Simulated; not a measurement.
Coupled-cluster diagnostics for InCl2(CN) (InCNCl₂).

Geometry of the singlet (PBE0-D4/def2-SVP):

```xyz
5

In   -0.0679    0.5499    0.2249
Cl    0.3629    0.9750    2.4599
Cl   -0.7774    2.3024   -1.1117
C     0.1765   -1.3797   -0.5690
N     0.3059   -2.4477   -1.0041
```

In the def2 sets In takes a core potential; there is no spin–orbit coupling. Correlated methods freeze 16 core orbitals; core or outer-core shells of In are correlated, in sets that lack core-valence functions.

Estimate the CCSD(T) correlation energy, the shares of MP2 and (T), T1 and the reference's ⟨S²⟩ for: charge 0, singlet, own geometry in def2-TZVPP; and the rough time on 4 threads of Arm Neoverse V2 on a shared host.


```csv
state,basis,correlation (eV),MP2 share (%),(T) share (%),T1,⟨S²⟩ (pure),wall time
"charge 0, singlet, own geometry",def2-TZVPP,-28.344,93.5,4.3,0.014,0.00 (0.00),80 s
```
Customary marks for T1 are 0.02 (closed shells), 0.045 (open shells) and about 0.05 (3d metals). T1 stays under 0.02 throughout.
